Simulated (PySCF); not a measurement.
Finite-field polarisability of Re⁺ (rhenium, charge +1)

[Xe] 4f14 5d5 6s1, high-spin 7S determinant. All numbers are calculated (PySCF 2.14, scalar relativity through the core potential, in aug-cc-pVDZ-PP with ECP60MDF). Frozen: 5s2 5p6. Energy changes in a uniform field (μhartree):

```csv
axis,F (au),HF,MP2,CCSD,CCSD(T)
x,0.0023,-101.302,-93.390,-93.980,-93.951
x,0.0046,-405.131,-373.537,-375.887,-375.771
```

Question: Derive α along x at CCSD(T) from the two fields.

Answer: With ΔE = −αF²/2 − γF⁴/24, α = −(16 ΔE(F) − ΔE(2F))/(6F²) = 35.52 bohr³.

Question: And the mean polarisability at each level?

Answer: HF 38.30, MP2 35.31, CCSD 35.53, CCSD(T) 35.52 bohr³.

A double-zeta set is small for polarisabilities.
